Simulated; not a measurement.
Exchange energies: the exact (Fock) value of the Kohn-Sham orbitals and density-functional approximations, in hartree. Species: Mn [Ar] 3d5 4s2; Te+ [Kr] 4d10 5s2 5p3; Pr44+ [Ne] 3s2 3p3. All-electron calculation, non-relativistic Kohn-Sham, LDA (Slater exchange, Perdew-Wang correlation), spin-polarised, spherical densities, point nucleus. Program: a radial shooting solver on a logarithmic mesh with Libxc functionals. Every spin shell is full or empty, so the densities are truly spherical. Functionals are evaluated on that one density, not self-consistently.

functional        Mn       Te+     Pr44+
exact       -50.8170  -168.500  -115.112
LDA          -47.571   -160.45   -107.12
B88          -50.952   -168.53   -115.23
PBE          -50.700   -167.78   -114.58
AM05         -47.903   -160.98   -108.07
G96          -51.038   -169.09   -115.49
EV93         -51.175   -167.94   -115.98
SCAN         -51.026   -168.77   -115.38
r2SCAN       -50.885   -168.31   -115.00
MS2          -50.812   -167.49   -114.95
Tao-Mo       -50.701   -167.12   -114.64

Timing: 3 timed runs behind this needed 0.16 to 0.32 s of wall time each, on one thread (processor not recorded).
